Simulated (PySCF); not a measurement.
From one molecule to another.

First species: C4H5F3.
SMILES: `C=CCC(F)(F)F`

Second species: C4H5F3.
SMILES with atom numbers: `[F:1][C:2]([F:3])([F:4])[CH:5]1[CH2:6][CH2:7]1` (hydrogens: H8 on C5; H9, H10 on C6; H11, H12 on C7)

Levels: CAM-B3LYP/def2-SVPD for dipole moment, HOMO energy, LUMO energy, HOMO–LUMO gap, static isotropic polarisability and electronic spatial extent ⟨r²⟩ about the centre of nuclear charge; TDDFT CAM-B3LYP/def2-SVPD for lowest singlet excitation; TDA CAM-B3LYP/def2-SVPD for lowest triplet excitation (Tamm–Dancoff); ΔSCF CAM-B3LYP/def2-SVPD for vertical ionisation energy; PBE0-D3(BJ)/def2-SVP for rotational constant A and rotational constant C. Geometries: PBE0-D3(BJ)/def2-SVP. All species are isolated and taken at one optimised geometry, non-relativistic unless stated. Electronic properties by PySCF.

The conformers computed, where there is a choice (atom-mapped SMILES and torsion angles):
- `[CH2:1]=[CH:2][CH2:3][C:4]([F:5])([F:6])[F:7]`: C1–C2–C3–C4 128°, C2–C3–C4–F5 179°
- `[F:1][C:2]([F:3])([F:4])[CH:5]1[CH2:6][CH2:7]1`: F1–C2–C5–C6 -35°

Values for the first species:

* Dipole moment: 2.34 D
* HOMO energy: -9.43 eV
* LUMO energy: 0.84 eV
* HOMO–LUMO gap: 10.27 eV
* Lowest singlet excitation: 7.54 eV
* Lowest triplet excitation (Tamm–Dancoff): 4.36 eV
* Static isotropic polarisability: 52.3 au
* Vertical ionisation energy: 10.45 eV
* Electronic spatial extent ⟨r²⟩ about the centre of nuclear charge: 779 bohr²
* Rotational constant A: 5.026 GHz
* Rotational constant C: 1.624 GHz

Question: Estimate the same properties for the second species, and the change in each.

Answer: 
```json
{"property": "dipole moment", "first": "2.34 D", "second": "2.62 D", "second less first": "+0.28 D"}
{"property": "HOMO energy", "first": "-9.43 eV", "second": "-10.71 eV", "second less first": "-1.28 eV"}
{"property": "LUMO energy", "first": "0.84 eV", "second": "1.35 eV", "second less first": "+0.51 eV"}
{"property": "HOMO–LUMO gap", "first": "10.27 eV", "second": "12.06 eV", "second less first": "+1.79 eV"}
{"property": "lowest singlet excitation", "first": "7.54 eV", "second": "8.77 eV", "second less first": "+1.23 eV"}
{"property": "lowest triplet excitation (Tamm–Dancoff)", "first": "4.36 eV", "second": "8.56 eV", "second less first": "+4.20 eV"}
{"property": "static isotropic polarisability", "first": "52.3 au", "second": "48.3 au", "second less first": "-4.0 au"}
{"property": "vertical ionisation energy", "first": "10.45 eV", "second": "11.66 eV", "second less first": "+1.21 eV"}
{"property": "electronic spatial extent ⟨r²⟩ about the centre of nuclear charge", "first": "779 bohr²", "second": "662 bohr²", "second less first": "-117 bohr²"}
{"property": "rotational constant A", "first": "5.026 GHz", "second": "4.466 GHz", "second less first": "-0.560 GHz"}
{"property": "rotational constant C", "first": "1.624 GHz", "second": "2.029 GHz", "second less first": "+0.405 GHz"}
```

On the first: S1 lies 2.73 eV below the HOMO–LUMO gap; its leading configuration is HOMO→LUMO, weight 0.96. The ΔSCF ionisation energy exceeds −ε(HOMO) by 1.02 eV with CAM-B3LYP.

On the second: No computed singlet falls in the visible range (750 to 380 nm, 1.65 to 3.26 eV); S1 lies 5.51 eV above its blue end. The dipole equals about 8.7 × 10⁻³⁰ C·m (1 D = 3.33564 × 10⁻³⁰ C·m).

Wall time of the runs with 12 atoms in the input: PBE0-D3(BJ)/def2-SVP geometry optimisation (2 runs), 36 to 66 s each; TDDFT CAM-B3LYP/def2-SVPD (2 runs), 50 to 92 s each. They ran on one thread (processor not recorded). Each time covers all that its run computed.
